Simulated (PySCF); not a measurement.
Level of theory: PBE-D3(BJ)/def2-TZVP // PBE-D3(BJ)/def2-SVP (PySCF). Gas-phase values, no solvent. 

Reference species (SMILES): `c1([SiH3])c(c2c(ccs2)cc1)C#C` (neutral, multiplicity 1).

* **HOMO–LUMO gap**: 3.11 eV
* **dipole moment**: 1.62 D
* **LUMO**: -2.43 eV

Changed species: `c1(cc([SiH3])cc2sccc12)C#C`.

**Question.** What does the change do to the HOMO–LUMO gap, dipole moment and LUMO?

**Answer.** the HOMO–LUMO gap rises by 0.02 eV, to 3.13 eV; the dipole moment drops by 0.38 D, to 1.24 D; the LUMO goes up by 0.02 eV, to -2.41 eV.
